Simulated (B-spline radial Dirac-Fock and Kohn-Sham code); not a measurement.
What relativity does to the binding energies of Cm³⁵⁺

System: the Cm³⁵⁺ ion in the configuration 1s2 2s2 2p6 3s2 3p6 3d10 4s2 4p6 4d10 4f14 5s1.

Both columns are ΔSCF binding energies of the configuration average from a radial B-spline solver: non-relativistic Hartree-Fock with a point nucleus, and Dirac-Fock with a finite nucleus and the Coulomb interaction alone, averaged over the two j levels with weights 2j+1.

| shell | Hartree-Fock (eV) | Dirac-Fock (eV) | shift (eV) | shift (%) |
| --- | --- | --- | --- | --- |
| 1s | 111502.8 | 130256.0 | +18753.26 | +16.82 |
| 2s | 20563.2 | 25801.7 | +5238.58 | +25.48 |
| 2p | 19935.6 | 21765.9 | +1830.27 | +9.18 |
| 3s | 6108.4 | 7486.1 | +1377.67 | +22.55 |
| 3p | 5800.2 | 6344.6 | +544.42 | +9.39 |
| 3d | 5232.2 | 5223.7 | -8.47 | -0.16 |
| 4p | 2215.7 | 2377.8 | +162.11 | +7.32 |
| 4d | 1945.6 | 1952.8 | +7.19 | +0.37 |
| 4f | 1572.0 | 1543.9 | -28.02 | -1.78 |
| 5s | 1193.1 | 1331.8 | +138.66 | +11.62 |

Relativity binds 1s, 2s, 2p, 3s, 3p, 4p, 4d, 5s more strongly, among those listed most of all 2s in relative terms, and 3d, 4f more weakly, because the contracted s and p shells screen the nucleus better.

Values without a named source are computed, but for edge energies of neutral atoms, which are taken from tables.
